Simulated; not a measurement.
Results of a calculation; reference values are marked as such.
Isoelectronic series with 47 electrons, all held in the configuration [Kr] 4d10 5s1, which need not be the ground one along the series. Level of theory: non-relativistic Kohn-Sham, PBEsol, spin-unpolarised, spherical densities, point nucleus (a radial shooting solver on a logarithmic mesh with Libxc functionals). Total energies (hartree) and mean radii <r> (bohr):

\begin{tabular}{lrrrrr}
ion & E (hartree) & 5s & 4d & 4p & 4s \\ \hline
Ag & -5197.18864 & 3.305 & 1.402 & 1.015 & 0.9428 \\
Te5+ & -6605.63828 & 1.868 & 0.9469 & 0.8309 & 0.7932 \\
La10+ & -8195.2661 & 1.418 & 0.7467 & 0.6993 & 0.6797 \\
Sm15+ & -9965.0936 & 1.162 & 0.6232 & 0.6038 & 0.5939 \\
Ho20+ & -11914.7188 & 0.9911 & 0.5372 & 0.5318 & 0.5273 \\
Hf25+ & -14043.9269 & 0.8670 & 0.4731 & 0.4753 & 0.4743 \\
Ir30+ & -16352.5890 & 0.7721 & 0.4232 & 0.4299 & 0.4310 \\
Pb35+ & -18840.6216 & 0.6967 & 0.3832 & 0.3925 & 0.3950 \\
Fr40+ & -21507.9679 & 0.6352 & 0.3502 & 0.3612 & 0.3646 \\
U45+ & -24354.5876 & 0.5840 & 0.3226 & 0.3346 & 0.3386 \\
Bk50+ & -27380.4512 & 0.5407 & 0.2992 & 0.3117 & 0.3161 \\
\end{tabular}

Timing: 11 timed runs behind this took 0.07 to 2.6 s of wall time each (median 0.08 s), on one thread of Arm Neoverse V2. The hosts were shared, so the times are rough.
